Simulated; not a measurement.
Am XLVIII, configuration [Kr] 4d10 4f2.

Method: Dirac Kohn-Sham, exchange-only PBE, spin-unpolarised, spherical densities, finite nucleus; open shells fill j = l - 1/2 first; Fermi nuclear charge, rms radius 5.9048 fm; computed with a radial shooting solver on a logarithmic mesh with Libxc functionals.

Energy parts (Ry):
| part | energy |
|---|---|
| total | -58107.6932 |
| kinetic | 72993.1803 |
| electron-nucleus | -143438.3678 |
| Hartree | 13168.4995 |
| exchange | -831.0053 |

Orbitals (lengths in bohr, moments of r in powers of bohr; r(90%) holds 90 % of the orbital's charge):
orbital	occ.	eigenvalue (Ry)	r(90%)	small-component weight
1s1/2	2	-9351.680	0.0242	1.37e-01
2s1/2	2	-1896.475	0.0853	3.26e-02
2p1/2	2	-1838.391	0.0737	3.28e-02
2p3/2	4	-1508.036	0.0878	2.73e-02
3s1/2	2	-599.3949	0.206	1.14e-02
3p1/2	2	-572.8188	0.198	1.13e-02
3p3/2	4	-494.9955	0.223	9.77e-03
3d3/2	4	-453.0944	0.199	9.61e-03
3d5/2	6	-437.5576	0.206	9.23e-03
4s1/2	2	-256.7888	0.411	4.69e-03
4p1/2	2	-244.7258	0.409	4.61e-03
4p3/2	4	-220.8083	0.449	4.08e-03
4d3/2	4	-201.9489	0.443	3.90e-03
4d5/2	6	-197.2590	0.453	3.77e-03
4f5/2	2	-174.3196	0.422	3.47e-03
4f7/2	0	-172.8920	0.427	3.41e-03

The highest occupied level is 4f5/2 at -2371.7 eV. Summed over all electrons, <r^2> = 2.501 bohr^2, which gives a Langevin (diamagnetic) susceptibility term of -1.98 x 10^-6 cm^3/mol. The electron density at the nucleus is 7.872e+06 e/bohr^3. For comparison, the ionisation energy in NIST's Atomic Spectra Database is 2410 eV (theoretical). In exact Kohn-Sham theory the highest level is minus the ionisation energy; the functional's error, spin-orbit coupling or QED terms that a run lacks, the filling of open shells and the uncertainty of a tabulated value can all part the two.

Beside tabulated values, note that spin-unpolarised runs miss the spin-polarisation part of the exchange energy of open shells.

The calculation behind this needed 0.12 s on one thread (processor not recorded).
